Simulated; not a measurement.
Polarisability of the rutherfordium ion Rf+, [Rn] 5f14 6d1 7s2, at imaginary frequency. Method: scalar-relativistic Kohn-Sham, LDA (Slater exchange, Perdew-Wang correlation), spin-unpolarised, spherical densities, finite nucleus; Fermi nuclear charge, rms radius 5.95 fm (estimated from 0.836 A^(1/3) + 0.57 fm); computed with a radial shooting solver on a logarithmic mesh with Libxc functionals. Response by self-consistent Sternheimer equations with the Hartree and adiabatic LDA kernel, the relativistic mass of each level held fixed and spin-orbit coupling left out.

| w (hartree) | alpha1(iw) (bohr^3) |
|---|---|
| 0.00266 | 44.13 |
| 0.0143 | 43.98 |
| 0.0360 | 43.19 |
| 0.0697 | 40.95 |
| 0.118 | 36.60 |
| 0.186 | 30.21 |
| 0.280 | 22.86 |
| 0.413 | 16.08 |
| 0.605 | 10.81 |
| 0.892 | 7.094 |
| 1.35 | 4.516 |
| 2.12 | 2.688 |
| 3.59 | 1.397 |
| 6.94 | 0.5541 |
| 17.5 | 0.1254 |

Static values: alpha1 = 44.13 bohr^3 (6.540 angstrom^3; uncoupled 79.74). C6 = 460.5, triple-dipole C9 = 13800 atomic units. One-pole (London) frequency 4 C6 / (3 alpha1^2) = 0.315 hartree, against 0.356 for minus the highest occupied eigenvalue.

The calculation behind this took 2.6 s of wall time on one thread (processor not recorded).
